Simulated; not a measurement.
Nudged elastic band run: C$_{3}$H$_{8}$FGaSi

Input:

```yaml
crystal:
  periodic: [false, false, false]
  atoms:
    - { symbol: C, position_ang: [0.91014, 1.492799, 2.195193] }
    - { symbol: C, position_ang: [1.331541, 1.092101, 0.812588] }
    - { symbol: F, position_ang: [0.104738, -2.31899, -0.087749] }
    - { symbol: Ga, position_ang: [0.27179, 0.986368, -0.699279] }
    - { symbol: C, position_ang: [-0.826951, -0.221465, -1.885142] }
    - { symbol: Si, position_ang: [-1.081932, -1.932023, -1.14846] }
    - { symbol: H, position_ang: [1.24002, 0.691554, 2.890383] }
    - { symbol: H, position_ang: [-0.185304, 1.565294, 2.30153] }
    - { symbol: H, position_ang: [1.355441, 2.43243, 2.576066] }
    - { symbol: H, position_ang: [2.424094, 1.167786, 0.598859] }
    - { symbol: H, position_ang: [-0.316832, -0.265992, -2.867844] }
    - { symbol: H, position_ang: [-1.818614, 0.239239, -2.055937] }
    - { symbol: H, position_ang: [-2.36914, -1.96351, -0.401299] }
    - { symbol: H, position_ang: [-1.051791, -2.99489, -2.200209] }
basis:
  gaussian: { orbitals: def2-SVP }
hamiltonian:
  xc: b3lyp
  dispersion: d4
neb:
  order_check: false
  images: 5
  f_tol: 0.05
  max_iterations: 60
  final_atoms:
    - { symbol: C, position_ang: [0.83144947, 1.3211837, 1.85490108] }
    - { symbol: C, position_ang: [1.36959688, 0.10306585, 1.12267335] }
    - { symbol: F, position_ang: [1.77622049, -0.85324093, 2.05221498] }
    - { symbol: Ga, position_ang: [0.04688738, -0.68076792, -0.16426943] }
    - { symbol: C, position_ang: [-0.94571799, 0.07842139, -1.77622606] }
    - { symbol: Si, position_ang: [-1.45951359, -1.75531124, -1.59176566] }
    - { symbol: H, position_ang: [1.5895284, 1.70836532, 2.55661372] }
    - { symbol: H, position_ang: [-0.07092144, 1.08172267, 2.43986869] }
    - { symbol: H, position_ang: [0.57950316, 2.12226872, 1.14208419] }
    - { symbol: H, position_ang: [2.26075755, 0.38369332, 0.53036658] }
    - { symbol: H, position_ang: [-0.48124904, 0.4205471, -2.71322689] }
    - { symbol: H, position_ang: [-1.72515941, 0.79540439, -1.46327123] }
    - { symbol: H, position_ang: [-2.89153434, -2.08915269, -1.33161616] }
    - { symbol: H, position_ang: [-0.89264751, -2.66549867, -2.62964716] }
  initial_path:
    images:
      - { positions_ang: [[0.91014, 1.492799, 2.195193], [1.331541, 1.092101, 0.812588], [0.104738, -2.31899, -0.087749], [0.27179, 0.986368, -0.699279], [-0.826951, -0.221465, -1.885142], [-1.081932, -1.932023, -1.14846], [1.24002, 0.691554, 2.890383], [-0.185304, 1.565294, 2.30153], [1.355441, 2.43243, 2.576066], [2.424094, 1.167786, 0.598859], [-0.316832, -0.265992, -2.867844], [-1.818614, 0.239239, -2.055937], [-2.36914, -1.96351, -0.401299], [-1.051791, -2.99489, -2.200209]] }
      - { positions_ang: [[0.72371195, 1.30773596, 2.0442783], [1.25215719, 0.81041307, 0.7592625], [0.59427338, -1.85275162, 0.32696195], [0.69428866, 0.38707775, -0.88332207], [-0.75052366, -0.09369216, -1.78857788], [-1.18818224, -1.76162205, -1.12756607], [1.16301511, 0.8737104, 2.78650885], [-0.2829062, 1.16407859, 2.22571445], [0.8736365, 2.2713229, 2.16158074], [2.26130373, 1.07352709, 0.50153923], [-0.33196506, -0.12698556, -2.79200697], [-1.63618171, 0.49878829, -1.82436897], [-1.914455, -1.92890193, -0.18554667], [-1.47097266, -2.65199972, -2.1757574]] }
      - { positions_ang: [[0.53728391, 1.12267291, 1.89336361], [1.17277339, 0.52872515, 0.705937], [1.08380876, -1.38651325, 0.74167291], [1.11678732, -0.21221251, -1.06736513], [-0.67409631, 0.03408069, -1.69201377], [-1.29443248, -1.5912211, -1.10667215], [1.08601022, 1.0558668, 2.6826347], [-0.38050841, 0.76286319, 2.14989891], [0.391832, 2.11021579, 1.74709549], [2.09851347, 0.97926819, 0.40421945], [-0.34709812, 0.01202088, -2.71616994], [-1.45374941, 0.75833757, -1.59280094], [-1.45977, -1.89429387, 0.03020566], [-1.89015433, -2.30910944, -2.15130579]] }
      - { positions_ang: [[0.35085586, 0.93760987, 1.74244891], [1.09338958, 0.24703722, 0.6526115], [1.57334415, -0.92027487, 1.15638386], [1.53928598, -0.81150276, -1.2514082], [-0.59766897, 0.16185353, -1.59544965], [-1.40068272, -1.42082014, -1.08577822], [1.00900533, 1.23802319, 2.57876055], [-0.47811061, 0.36164778, 2.07408336], [-0.08997251, 1.94910869, 1.33261023], [1.9357232, 0.88500928, 0.30689968], [-0.36223117, 0.15102732, -2.64033292], [-1.27131712, 1.01788686, -1.36123291], [-1.005085, -1.8596858, 0.24595799], [-2.30933599, -1.96621916, -2.12685419]] }
      - { positions_ang: [[0.51105373, 1.06546781, 1.77993297], [1.18545868, 0.19904676, 0.80929878], [1.64096959, -0.89793022, 1.45499423], [1.04181978, -0.76792448, -0.88902861], [-0.71368531, 0.13404281, -1.65570845], [-1.42029301, -1.53231718, -1.2544407], [1.20251302, 1.3948039, 2.57137828], [-0.34238089, 0.60167274, 2.19601181], [0.13318605, 2.0068287, 1.26910155], [2.04406798, 0.71790396, 0.38138865], [-0.4019038, 0.24086724, -2.66463091], [-1.42259788, 0.94372603, -1.39524569], [-1.63390145, -1.93617477, -0.27990006], [-1.8371065, -2.19931233, -2.29445184]] }
      - { positions_ang: [[0.6712516, 1.19332575, 1.81741703], [1.27752778, 0.15105631, 0.96598606], [1.70859504, -0.87558557, 1.75360461], [0.54435358, -0.7243462, -0.52664902], [-0.82970165, 0.1062321, -1.71596726], [-1.4399033, -1.64381421, -1.42310318], [1.39602071, 1.55158461, 2.563996], [-0.20665117, 0.84169771, 2.31794025], [0.3563446, 2.06454871, 1.20559287], [2.15241276, 0.55079864, 0.45587761], [-0.44157642, 0.33070717, -2.6889289], [-1.57387865, 0.86956521, -1.42925846], [-2.26271789, -2.01266373, -0.80575811], [-1.364877, -2.4324055, -2.4620495]] }
      - { positions_ang: [[0.83144947, 1.3211837, 1.85490108], [1.36959688, 0.10306585, 1.12267335], [1.77622049, -0.85324093, 2.05221498], [0.04688738, -0.68076792, -0.16426943], [-0.94571799, 0.07842139, -1.77622606], [-1.45951359, -1.75531124, -1.59176566], [1.5895284, 1.70836532, 2.55661372], [-0.07092144, 1.08172267, 2.43986869], [0.57950316, 2.12226872, 1.14208419], [2.26075755, 0.38369332, 0.53036658], [-0.48124904, 0.4205471, -2.71322689], [-1.72515941, 0.79540439, -1.46327123], [-2.89153434, -2.08915269, -1.33161616], [-0.89264751, -2.66549867, -2.62964716]] }
```

Run as:

```bash
$ dft run input.yaml --threads 2 --pin off --max-ram 3072MiB --backend cpu --events-out ev --progress --plain --runs-dir out
```

Output, in part (warnings, iteration lines):

```
WARN: NEB end point (image 0): max|allowed force component| = 4.897e-1 eV/Å (the criterion of neb.relax_end_points is 1.000e-2). That is over neb.f_tol: it is no minimum, so the barrier can be far off. Relax it first
NEB end point (image 6): max|allowed force component| = 6.723e-3 eV/Å (the criterion of neb.relax_end_points is 1.000e-2)
NEB iter   1: max|band force component| = 1.677e1 eV/Å  barrier→ = 8.0035 eV  barrier← = 6.6182 eV  Δτ_max = 0.2000 Å  (269 SCF iters)
NEB iter   2: max|band force component| = 6.573e0 eV/Å  barrier→ = 4.8305 eV  barrier← = 3.4451 eV  Δτ_max = 0.2000 Å  (244 SCF iters)
NEB iter   3: max|band force component| = 2.944e0 eV/Å  barrier→ = 3.2978 eV  barrier← = 1.9125 eV  Δτ_max = 0.1990 Å  (210 SCF iters)
NEB iter   4: max|band force component| = 1.476e0 eV/Å  barrier→ = 2.7404 eV  barrier← = 1.3550 eV  Δτ_max = 0.1987 Å  (171 SCF iters)
NEB iter   5: max|band force component| = 1.262e0 eV/Å  barrier→ = 2.4559 eV  barrier← = 1.0706 eV  Δτ_max = 0.2000 Å  (164 SCF iters)
NEB iter   6: max|band force component| = 1.099e0 eV/Å  barrier→ = 2.2858 eV  barrier← = 0.9005 eV  Δτ_max = 0.2000 Å  (163 SCF iters)
NEB iter   7: max|band force component| = 1.339e0 eV/Å  barrier→ = 2.2834 eV  barrier← = 0.8981 eV  Δτ_max = 0.2000 Å  (157 SCF iters)
NEB iter   8: max|band force component| = 1.628e0 eV/Å  barrier→ = 2.3264 eV  barrier← = 0.9411 eV  Δτ_max = 0.2000 Å  (154 SCF iters)
NEB iter   9: max|band force component| = 2.244e0 eV/Å  barrier→ = 2.6270 eV  barrier← = 1.2417 eV  Δτ_max = 0.1994 Å  (156 SCF iters)
NEB iter  10: max|band force component| = 2.444e0 eV/Å  barrier→ = 2.6280 eV  barrier← = 1.2427 eV  Δτ_max = 0.2000 Å  (157 SCF iters)
NEB iter  11: max|band force component| = 2.904e0 eV/Å  barrier→ = 2.6799 eV  barrier← = 1.2946 eV  Δτ_max = 0.1999 Å  (155 SCF iters)
NEB iter  12: max|band force component| = 2.985e0 eV/Å  barrier→ = 2.7120 eV  barrier← = 1.3266 eV  Δτ_max = 0.1996 Å  (151 SCF iters)
NEB iter  13: max|band force component| = 2.796e0 eV/Å  barrier→ = 2.7284 eV  barrier← = 1.3431 eV  Δτ_max = 0.1993 Å  (155 SCF iters)
NEB iter  14: max|band force component| = 2.328e0 eV/Å  barrier→ = 2.7034 eV  barrier← = 1.3181 eV  Δτ_max = 0.2000 Å  (157 SCF iters)
NEB iter  15: max|band force component| = 2.387e0 eV/Å  barrier→ = 2.6859 eV  barrier← = 1.3006 eV  Δτ_max = 0.1986 Å  (157 SCF iters)
NEB iter  16: max|band force component| = 2.582e0 eV/Å  barrier→ = 3.3292 eV  barrier← = 1.9439 eV  Δτ_max = 0.2000 Å  (157 SCF iters)
NEB iter  17: max|band force component| = 2.898e0 eV/Å  barrier→ = 3.9578 eV  barrier← = 2.5725 eV  Δτ_max = 0.1985 Å  (171 SCF iters)
NEB iter  18: max|band force component| = 3.757e0 eV/Å  barrier→ = 4.3883 eV  barrier← = 3.0030 eV  Δτ_max = 0.2000 Å  (186 SCF iters)
NEB iter  19: max|band force component| = 4.261e0 eV/Å  barrier→ = 4.3714 eV  barrier← = 2.9861 eV  Δτ_max = 0.1988 Å  (168 SCF iters)
NEB iter  20: max|band force component| = 4.027e0 eV/Å  barrier→ = 4.0871 eV  barrier← = 2.7018 eV  Δτ_max = 0.2000 Å  (166 SCF iters)
NEB iter  21: max|band force component| = 3.225e0 eV/Å  barrier→ = 3.6304 eV  barrier← = 2.2450 eV  Δτ_max = 0.2000 Å  (174 SCF iters)
NEB iter  22: max|band force component| = 3.030e0 eV/Å  barrier→ = 3.1440 eV  barrier← = 1.7586 eV  Δτ_max = 0.1952 Å  (170 SCF iters)
NEB iter  23: max|band force component| = 3.224e0 eV/Å  barrier→ = 3.3107 eV  barrier← = 1.9254 eV  Δτ_max = 0.2000 Å  (168 SCF iters)
NEB iter  24: max|band force component| = 3.061e0 eV/Å  barrier→ = 3.5782 eV  barrier← = 2.1929 eV  Δτ_max = 0.2000 Å  (168 SCF iters)
NEB iter  25: max|band force component| = 2.936e0 eV/Å  barrier→ = 4.0543 eV  barrier← = 2.6690 eV  Δτ_max = 0.2000 Å  (168 SCF iters)
NEB iter  26: max|band force component| = 2.373e0 eV/Å  barrier→ = 4.6346 eV  barrier← = 3.2493 eV  Δτ_max = 0.2000 Å  (178 SCF iters)
NEB iter  27: max|band force component| = 1.716e0 eV/Å  barrier→ = 4.6771 eV  barrier← = 3.2917 eV  Δτ_max = 0.2000 Å  (162 SCF iters)
NEB iter  28: max|band force component| = 1.143e0 eV/Å  barrier→ = 4.8693 eV  barrier← = 3.4840 eV  Δτ_max = 0.2000 Å  (162 SCF iters)
NEB iter  29: max|band force component| = 1.171e0 eV/Å  barrier→ = 4.4924 eV  barrier← = 3.1070 eV  Δτ_max = 0.2000 Å  (166 SCF iters)
NEB iter  30: max|band force component| = 1.585e0 eV/Å  barrier→ = 3.8027 eV  barrier← = 2.4174 eV  Δτ_max = 0.1999 Å  (164 SCF iters)
NEB iter  31: max|band force component| = 1.615e0 eV/Å  barrier→ = 3.0409 eV  barrier← = 1.6556 eV  Δτ_max = 0.2000 Å  (164 SCF iters)
NEB iter  32: max|band force component| = 1.539e0 eV/Å  barrier→ = 2.9117 eV  barrier← = 1.5264 eV  Δτ_max = 0.2000 Å  (158 SCF iters)
NEB iter  33: max|band force component| = 1.576e0 eV/Å  barrier→ = 3.0296 eV  barrier← = 1.6443 eV  Δτ_max = 0.1003 Å  (169 SCF iters)
NEB iter  34: max|band force component| = 1.477e0 eV/Å  barrier→ = 3.0124 eV  barrier← = 1.6271 eV  Δτ_max = 0.0997 Å  (157 SCF iters)
NEB iter  35: max|band force component| = 1.447e0 eV/Å  barrier→ = 2.9421 eV  barrier← = 1.5568 eV  Δτ_max = 0.0991 Å  (154 SCF iters)
NEB iter  36: max|band force component| = 1.266e0 eV/Å  barrier→ = 2.8054 eV  barrier← = 1.4201 eV  Δτ_max = 0.2000 Å  (159 SCF iters)
NEB iter  37: max|band force component| = 1.076e0 eV/Å  barrier→ = 2.6061 eV  barrier← = 1.2207 eV  Δτ_max = 0.1983 Å  (164 SCF iters)
NEB iter  38: max|band force component| = 9.355e-1 eV/Å  barrier→ = 2.3566 eV  barrier← = 0.9712 eV  Δτ_max = 0.2000 Å  (162 SCF iters)
NEB iter  39: max|band force component| = 8.381e-1 eV/Å  barrier→ = 2.3053 eV  barrier← = 0.9200 eV  Δτ_max = 0.2000 Å  (162 SCF iters)
NEB iter  40: max|band force component| = 1.183e0 eV/Å  barrier→ = 2.3842 eV  barrier← = 0.9988 eV  Δτ_max = 0.2000 Å  (159 SCF iters)
NEB iter  41: max|band force component| = 1.279e0 eV/Å  barrier→ = 2.4071 eV  barrier← = 1.0218 eV  Δτ_max = 0.2000 Å  (159 SCF iters)
NEB iter  42: max|band force component| = 1.538e0 eV/Å  barrier→ = 2.5373 eV  barrier← = 1.1519 eV  Δτ_max = 0.2000 Å  (158 SCF iters)
NEB iter  43: max|band force component| = 1.661e0 eV/Å  barrier→ = 2.6820 eV  barrier← = 1.2967 eV  Δτ_max = 0.1977 Å  (159 SCF iters)
NEB iter  44: max|band force component| = 1.879e0 eV/Å  barrier→ = 3.0050 eV  barrier← = 1.6197 eV  Δτ_max = 0.1981 Å  (159 SCF iters)
NEB iter  45: max|band force component| = 2.732e0 eV/Å  barrier→ = 3.6993 eV  barrier← = 2.3139 eV  Δτ_max = 0.1985 Å  (161 SCF iters)
NEB iter  46: max|band force component| = 3.168e0 eV/Å  barrier→ = 4.4004 eV  barrier← = 3.0151 eV  Δτ_max = 0.2000 Å  (160 SCF iters)
NEB iter  47: max|band force component| = 2.582e0 eV/Å  barrier→ = 5.0693 eV  barrier← = 3.6839 eV  Δτ_max = 0.1991 Å  (168 SCF iters)
NEB iter  48: max|band force component| = 2.103e0 eV/Å  barrier→ = 5.1465 eV  barrier← = 3.7612 eV  Δτ_max = 0.1993 Å  (167 SCF iters)
NEB iter  49: max|band force component| = 1.996e0 eV/Å  barrier→ = 4.9423 eV  barrier← = 3.5569 eV  Δτ_max = 0.1989 Å  (164 SCF iters)
NEB iter  50: max|band force component| = 2.378e0 eV/Å  barrier→ = 4.6810 eV  barrier← = 3.2957 eV  Δτ_max = 0.1999 Å  (165 SCF iters)
NEB iter  51: max|band force component| = 2.244e0 eV/Å  barrier→ = 4.4484 eV  barrier← = 3.0631 eV  Δτ_max = 0.2000 Å  (159 SCF iters)
NEB iter  52: max|band force component| = 1.581e0 eV/Å  barrier→ = 4.2971 eV  barrier← = 2.9118 eV  Δτ_max = 0.2000 Å  (161 SCF iters)
NEB iter  53: max|band force component| = 1.259e0 eV/Å  barrier→ = 4.2562 eV  barrier← = 2.8709 eV  Δτ_max = 0.2000 Å  (160 SCF iters)
NEB iter  54: max|band force component| = 1.232e0 eV/Å  barrier→ = 4.2652 eV  barrier← = 2.8798 eV  Δτ_max = 0.2000 Å  (162 SCF iters)
NEB iter  55: max|band force component| = 1.201e0 eV/Å  barrier→ = 4.0948 eV  barrier← = 2.7095 eV  Δτ_max = 0.2000 Å  (160 SCF iters)
NEB iter  56: max|band force component| = 1.318e0 eV/Å  barrier→ = 3.8278 eV  barrier← = 2.4424 eV  Δτ_max = 0.2000 Å  (161 SCF iters)
NEB iter  57: max|band force component| = 1.481e0 eV/Å  barrier→ = 3.5408 eV  barrier← = 2.1554 eV  Δτ_max = 0.2000 Å  (160 SCF iters)
NEB iter  58: max|band force component| = 1.741e0 eV/Å  barrier→ = 3.0750 eV  barrier← = 1.6897 eV  Δτ_max = 0.2000 Å  (158 SCF iters)
NEB iter  59: max|band force component| = 9.555e-1 eV/Å  barrier→ = 2.8968 eV  barrier← = 1.5114 eV  Δτ_max = 0.2000 Å  (166 SCF iters)
NEB iter  60: max|band force component| = 9.737e-1 eV/Å  barrier→ = 2.7442 eV  barrier← = 1.3588 eV  Δτ_max = 0.1000 Å  (165 SCF iters)
Error: NEB band did not converge after 60 iterations: max|band force component| = 9.74e-1 eV/Å (threshold 5.0e-2); raise `neb.max_iterations` in a new run, which can start from the last band evaluated (`neb.initial_path`, with `crystal.atoms` and `neb.final_atoms` set to its first and last images), …
```

It did not converge within its limit. The band didn't meet its force threshold, so its energies are provisional: the largest band force was still 0.97 eV/Å, and over the last iterations the top moved between 2.74 and 3.08 eV. Neighbouring images lie up to 3.2 Å apart, so the band is torn or far too coarse. The end points aren't both relaxed to the band's threshold either. Inner images lie below an end point, which means an intermediate or an end that isn't the lowest structure nearby. The orbitals stay closed-shell, which can raise the energy where a bond breaks towards radicals; this wasn't checked here.

Final band (atoms are numbered from 1 in the order of the input):

```csv
image,path coordinate (Å),energy (kJ/mol),F3–Si6 (Å),C2–F3 (Å),Ga4–Si6 (Å)
0,0.00,0.0,1.64,3.74,3.25
1,3.17,-4.4,1.66,3.87,3.05
2,6.27,11.9,1.63,4.73,3.31
3,9.23,223.7,2.32,3.37,2.86
4,12.18,264.8,4.02,1.49,4.33
5,15.01,157.5,4.24,1.41,2.41
6,17.80,133.7,4.96,1.39,2.34
```

Run time: 12 min on 2 threads of AMD EPYC 9R45 96-Core Processor (Zen 5) (shared host), peak memory 0.49 GiB.
